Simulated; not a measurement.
Results of a calculation; reference values are marked as such.
Ionisation ladder of plutonium, from Pu XLV to Pu LXVI. Each ion is in the ground configuration listed by NIST, and IE = E(next ion) - E(this ion). Level of theory: Dirac Kohn-Sham, BLYP, spin-unpolarised, spherical densities, finite nucleus; open shells fill j = l - 1/2 first; Fermi nuclear charge, rms radius 5.8948 fm (a radial shooting solver on a logarithmic mesh with Libxc functionals).

species        configuration  IE, Delta-SCF (eV)  -e(HOMO) (eV)   HOMO  <r> HOMO (bohr)  IE, NIST (eV)    kind  error (eV)
Pu XLV         [Kr] 4d10 4f4              2164.7         2126.2  4f5/2            0.293           2150  theory       +14.7
Pu XLVI        [Kr] 4d10 4f3              2242.4         2203.3  4f5/2            0.290           2230  theory       +12.4
Pu XLVII       [Kr] 4d10 4f2              2321.1         2281.5  4f5/2            0.288           2310  theory       +11.1
Pu XLVIII      [Kr] 4d10 4f1              2400.8         2360.8  4f5/2            0.285           2390  theory       +10.8
Pu XLIX            [Kr] 4d10              2775.4         2738.8  4d5/2            0.311           2774  theory        +1.4
Pu L                [Kr] 4d9              2849.2         2812.2  4d5/2            0.310           2844  theory        +5.2
Pu LI               [Kr] 4d8              2923.5         2886.2  4d5/2            0.308           2918  theory        +5.5
Pu LII              [Kr] 4d7              2998.3         2960.8  4d5/2            0.306           2997  theory        +1.3
Pu LIII             [Kr] 4d6              3073.7         3035.9  4d5/2            0.305           3072  theory        +1.7
Pu LIV              [Kr] 4d5              3149.7         3111.6  4d5/2            0.303           3146  theory        +3.7
Pu LV               [Kr] 4d4              3294.5         3255.3  4d3/2            0.294           3290  theory        +4.5
Pu LVI              [Kr] 4d3              3373.4         3333.8  4d3/2            0.292           3366  theory        +7.4
Pu LVII             [Kr] 4d2              3452.8         3413.0  4d3/2            0.291           3449  theory        +3.8
Pu LVIII            [Kr] 4d1              3532.7         3492.6  4d3/2            0.289           3527  theory        +5.7
Pu LIX                  [Kr]              3843.2         3804.9  4p3/2            0.302           3836  theory        +7.2
Pu LX      [Ar] 3d10 4s2 4p5              3920.0         3881.6  4p3/2            0.300           3911  theory        +9.0
Pu LXI     [Ar] 3d10 4s2 4p4              3997.0         3958.5  4p3/2            0.299           3993  theory        +4.0
Pu LXII    [Ar] 3d10 4s2 4p3              4074.1         4035.5  4p3/2            0.298           4068  theory        +6.1
Pu LXIII   [Ar] 3d10 4s2 4p2              4515.2         4472.9  4p1/2            0.272           4496  theory       +19.2
Pu LXIV    [Ar] 3d10 4s2 4p1              4599.9         4557.6  4p1/2            0.271           4585  theory       +14.9
Pu LXV         [Ar] 3d10 4s2              4831.5         4790.4  4s1/2            0.276           4807  theory       +24.5
Pu LXVI        [Ar] 3d10 4s1              4913.7         4872.5  4s1/2            0.275           4890  theory       +23.7

Reference values: NIST Atomic Spectra Database (exp. = measured, semi-emp. = semi-empirical, theory = theoretical value adopted there). The ionisation energy per charge of the ion left behind rises most, in proportion, at Pu XLIX ([Kr] 4d10), from 50.016 to 56.641 eV. Spin polarisation and multiplet splitting are left out, so open shells lie too high by an amount that depends on their filling.

Beside tabulated values, note that spin-unpolarised runs miss the spin-polarisation part of the exchange energy of open shells.

Cost: 23 timed runs behind this needed 0.07 to 0.12 s of wall time each (median 0.1 s), on one thread (processor not recorded).
